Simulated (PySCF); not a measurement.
Isomers of C5H12N2Si, from PBE0-D3(BJ)/def2-SVP geometry optimisation, gas phase (PySCF). One conformer each, no zero-point energy, no frequencies.

Question: Which isomer lies lowest at this level?
A. `[CH2:1]=[CH:2][CH2:3][C@H:4]1[CH2:5][NH:6][SiH2:7][NH:8]1` with C1–C2–C3–C4 -121°, C2–C3–C4–C5 62°, C3–C4–C5–N6 160°, C4–C5–N6–Si7 -31°, C5–N6–Si7–N8 12°, N6–Si7–N8–C4 12°: A = 4544, B = 895.5, C = 793.8 MHz, dipole 0.52 D
B. `[H]/[N:1]=[CH:2]\[C@@H:3]1[CH2:4][CH2:5][N:6]([SiH3:7])[CH2:8]1` with N1–C2–C3–C4 -125°, C2–C3–C4–C5 -103°, C3–C4–C5–N6 -35°, C4–C5–N6–Si7 -157°, C5–N6–C8–C3 -29°: A = 4366, B = 865.0, C = 775.3 MHz, dipole 1.91 D
C. `[CH3:1]/[N:2]=[CH:3]/[C@@H:4]1[CH2:5][NH:6][SiH2:7][CH2:8]1` with N2–C3–C4–C5 -123°, C3–C4–C5–N6 -80°, C4–C5–N6–Si7 -28°, C5–N6–Si7–C8 6°, N6–Si7–C8–C4 17°: A = 3439, B = 933.5, C = 888.1 MHz, dipole 1.20 D

Answer: A. That is `C=CC[C@H]1CN[SiH2]N1`, 7.3 kcal/mol below the next.

```json
{"SMILES": "C=CC[C@H]1CN[SiH2]N1", "mapped SMILES": "[CH2:1]=[CH:2][CH2:3][C@H:4]1[CH2:5][NH:6][SiH2:7][NH:8]1", "E (Eh)": "-595.97589", "relative (kcal/mol)": "0.0", "relative (kJ/mol)": "0.0", "dipole (D)": "0.52"}
{"SMILES": "C/N=C/[C@@H]1CN[SiH2]C1", "mapped SMILES": "[CH3:1]/[N:2]=[CH:3]/[C@@H:4]1[CH2:5][NH:6][SiH2:7][CH2:8]1", "E (Eh)": "-595.96418", "relative (kcal/mol)": "7.3", "relative (kJ/mol)": "30.8", "dipole (D)": "1.20"}
{"SMILES": "[H]/N=C\\[C@@H]1CCN([SiH3])C1", "mapped SMILES": "[H]/[N:1]=[CH:2]\\[C@@H:3]1[CH2:4][CH2:5][N:6]([SiH3:7])[CH2:8]1", "E (Eh)": "-595.94940", "relative (kcal/mol)": "16.6", "relative (kJ/mol)": "69.6", "dipole (D)": "1.91"}
```

As drawn, the lowest has a C=C bond outside aromatic rings, which the highest lacks; the highest has a C=N bond, which the lowest lacks.

Run times: 3 timed runs behind this (PBE0-D3(BJ)/def2-SVP geometry optimisation; inputs of 20 atoms) took 2 to 3.3 min of wall time each, on one thread of various AMD EPYC and Arm Neoverse processors. The hosts were shared with other jobs.
